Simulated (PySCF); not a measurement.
**Steps of a relaxation of [La(C4H4)2]−**

[La(C4H4)2]− (singlet). PySCF 2.14.0, RKS TPSS, La lcecp-1-SVP with ECP46, C def2-SVP, H def2-SVP; non-relativistic Hamiltonian with scalar-relativistic core potentials where named; density fitting; no spin-orbit coupling. Origin of the start: displaced along the imaginary mode. Columns: position (Å) and force (eV/Å). Energies are counted from the last step; some of the 60 steps are shown. Forces carry noise of the integration grid, about 0.01 to 0.03 eV/Å.

Run from Python with OMP_NUM_THREADS=4. Where DIIS fails, smearing, a level shift and second-order steps follow.
It took 8.7 min on 4 threads of AMD EPYC 9R45 96-Core Processor (Zen 5), on a shared host, from the converged density of the start.

```xyz
17
step 0  E = 0.485 eV
La   -0.0004   -0.0046    0.0000    -0.01   -0.12    0.00
C     1.0012    0.2897    2.4990     0.41    0.16   -0.03
C    -0.2743    0.9886    2.6195    -0.23    1.27   -0.15
C    -0.9994   -0.2469    2.5697    -0.44   -0.28   -0.07
C     0.2623   -1.0120    2.4492     0.21   -1.04    0.68
H     2.0150    0.5534    2.8640    -0.33   -0.15   -0.12
H    -0.5691    2.0909    2.4842     0.25   -1.15    0.23
H    -2.0703   -0.5428    2.5931     0.34    0.17   -0.01
H     0.5270   -1.9944    2.9729    -0.25    1.07   -0.61
C     0.9974   -0.2482   -2.5835     0.68   -0.35    0.07
C    -0.2588   -1.0116   -2.4564    -0.16   -0.90   -0.47
C    -1.0032    0.2884   -2.4851    -0.61    0.24   -0.13
C     0.2778    0.9890   -2.6123     0.15    1.10    0.10
H     2.0781   -0.5464   -2.5537    -0.57    0.25   -0.03
H    -0.5264   -1.9998   -2.9465     0.19    0.91    0.47
H    -2.0073    0.5497   -2.9034     0.56   -0.22    0.23
H     0.5697    2.0856   -2.5106    -0.19   -0.98   -0.15
```

```xyz
17
step 20  E = 0.118 eV
La   -0.0826   -0.7618   -0.0046     0.01    0.08    0.11
C     1.0142    0.1095    2.3102     0.03    0.23   -0.11
C    -0.1185    1.0325    2.1616    -0.03   -0.87   -0.01
C    -1.0389   -0.0382    2.4948     0.12    0.01   -0.01
C     0.0804   -0.9910    2.6737    -0.12    0.52   -0.34
H     2.0795    0.2922    2.5248    -0.13   -0.08    0.01
H    -0.2367    2.0658    1.8364     0.01    0.25   -0.10
H    -2.1341   -0.1133    2.6005     0.10    0.03    0.00
H     0.2104   -1.8314    3.3598     0.00   -0.15    0.12
C     1.0465   -0.0682   -2.4099     0.00    0.12    0.08
C    -0.0764   -0.9992   -2.6672     0.07    0.42    0.19
C    -1.0096    0.1301   -2.3972     0.19   -0.04    0.09
C     0.1242    1.0223   -2.1576    -0.06   -0.59   -0.02
H     2.1450   -0.1402   -2.4563    -0.11   -0.03   -0.02
H    -0.1603   -1.8289   -3.3775    -0.02   -0.09   -0.07
H    -2.0610    0.2885   -2.6608    -0.06    0.08   -0.01
H     0.2373    2.0599   -1.8305    -0.02    0.12    0.07
```

```xyz
17
step 39  E = 0.031 eV
La   -0.1619   -0.9719    0.0047    -0.02    0.00   -0.11
C     0.9526    0.2235    2.0673    -0.05   -0.03   -0.01
C    -0.3027    0.9622    1.8440    -0.01   -0.02    0.03
C    -1.0518   -0.1088    2.4673     0.00   -0.07   -0.02
C     0.1721   -0.8710    2.6889     0.01    0.03    0.05
H     1.9831    0.5659    2.2207     0.01    0.02    0.01
H    -0.5493    1.9495    1.4407     0.00    0.01    0.01
H    -2.1253   -0.3372    2.5794     0.03    0.05    0.03
H     0.4379   -1.6883    3.3725     0.00    0.02   -0.01
C     1.0764   -0.1918   -2.2772     0.05   -0.04    0.02
C    -0.1399   -0.9189   -2.6816    -0.03    0.03    0.01
C    -0.9380    0.2521   -2.2507     0.04   -0.04    0.06
C     0.2840    0.9444   -1.8598     0.02    0.01   -0.02
H     2.1538   -0.4072   -2.3172    -0.03    0.02   -0.02
H    -0.3164   -1.6661   -3.4670     0.01    0.01    0.01
H    -1.9614    0.5890   -2.4549    -0.02    0.00   -0.03
H     0.5063    1.9032   -1.3771    -0.01   -0.01    0.01
```

**Question.** Where does the relaxation end?

**Answer.** It stopped unconverged at step 59:
```xyz
17
step 59  E = 0
La   -0.3164   -0.9525   -0.0126
C     0.7457    0.4679    1.9024
C    -0.6804    0.8896    1.8041
C    -1.0558   -0.2914    2.5883
C     0.3219   -0.6976    2.6843
H     1.6744    1.0511    1.8946
H    -1.1323    1.8826    1.6994
H    -2.0119   -0.7269    2.9159
H     0.8385   -1.5808    3.0933
C     1.1074   -0.4581   -2.2801
C    -0.2445   -0.8720   -2.6858
C    -0.7449    0.4464   -2.2181
C     0.6110    0.8250   -1.8368
H     2.1010   -0.9278   -2.3198
H    -0.5854   -1.5204   -3.5055
H    -1.6517    1.0240   -2.4368
H     1.0428    1.6696   -1.2869
```
